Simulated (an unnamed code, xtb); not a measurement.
**Ranking isomers of C5H8F2**

5 gas-phase structures of C5H8F2, from a drawn sample of its isomers (lower ones may exist). Each was relaxed with GFN2-xTB; where two conformers were screened, the lower at r2SCAN-D4/def2-SVP is listed:

A. `F[C@@H]1CC[C@@H](F)C1`, a singlet
B. `FC1(F)CCCC1`, a singlet
C. `F[C@@H]1CCC[C@@H]1F`, a singlet
D. `F[C@@H]1CCC[C@H]1F`, a singlet
E. `F[C@@H]1CC[C@H](F)C1`, a singlet

Which do you expect lowest at r2SCAN-D4/def2-SVP, and how would the others follow?

Calculated order at r2SCAN-D4/def2-SVP: B (0.0), A (8.3), D (10.9), E (11.1), C (12.2) kcal/mol. Less than 1 kcal/mol parts D and E, so the order within that pair means little.

Energies above the lowest of each column, in kcal/mol; the last columns are at PBE-D3(BJ)/def2-SVP geometries:

| structure | GFN2-xTB | HF/STO-3G | r2SCAN-D4/def2-SVP | PBE-D3(BJ)/def2-SVP | CCSD(T)/def2-SVP + ΔMP2/def2-TZVPP |
| --- | --- | --- | --- | --- | --- |
| B | 0.0 | 0.0 | 0.0 | 0.0 | 0.0 |
| A | 2.1 | 8.6 | 8.3 | 8.1 | 6.2 |
| D | 4.8 | 10.3 | 10.9 | 10.0 | 8.1 |
| E | 4.9 | 9.3 | 11.1 | 10.2 | 8.5 |
| C | 7.5 | 10.7 | 12.2 | 11.8 | 10.3 |

Every level run on B puts it lowest or level with the lowest. Flexible structures stand in one conformer each, not always the lowest. ΔMP2 is the change of the MP2 energy from the smaller to the larger basis.

Over these structures GFN2-xTB departs from r2SCAN-D4/def2-SVP by 1.9 kcal/mol on average once a common shift is removed. The r2SCAN-D4/def2-SVP energy: about 2.7 s on a shared host (unnamed code).

Hardware used for the timed runs behind this: 2 threads of Arm Neoverse V2. The machines were shared, and the unnamed code was a development build.
